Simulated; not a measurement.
`[CH3][GeH2][CH2]Cl` + `[SeH][InH2]` → `Cl[CH2][GeH2][SeH]` + `[CH3][InH2]`  (redistribution)

Isolated molecules relaxed with PBE0-D4/def2-TZVP; ΔE leaves out vibrations. CCSD(T)/CBS is the MP2 limit (def2-TZVPP, def2-QZVPP) plus CCSD(T) − MP2 in def2-TZVPP, frozen cores. DFT in def2-TZVPP. Elements past krypton have def2 core potentials. For Ge, In, Se outer-core shells are correlated without core-valence functions, which leaves a few kJ/mol of doubt a bond. Scalar relativity is left out up to krypton. Each species was taken in one conformer, which may not be the lowest.

```tsv
level	ΔE (kcal/mol)
PBE0	18.3
HF/CBS(def2)	19.9
```

Task: What does CCSD(T)/CBS give? (An estimate is asked.)

Result: The calculation gave: +18.7 kcal/mol. The listed levels differ from it by -0.4, 1.2 kcal/mol.

Largest T1 diagnostic among the species: 0.013.

In def2-TZVPP, CCSD(T) changes the Hartree–Fock value by −2.1 kcal/mol (the triples alone add −0.2 kcal/mol) and MP2 changes it by −2.3 kcal/mol.

CCSD(T)/CBS has its own doubt, a few kJ/mol and more with outer-core shells, so smaller differences from it don't rank the levels.

Wall times of runs on species here (5 to 11 atoms): PBE0-D4/def2-TZVPP single point (4 runs), 2.6 to 5.5 s each; CCSD(T)/def2-TZVPP single point (4 runs), 36 s to 4.3 min each. They ran on 2 to 4 threads of Arm Neoverse V1 (where recorded). Some hosts were shared with other jobs. The program was a development build.
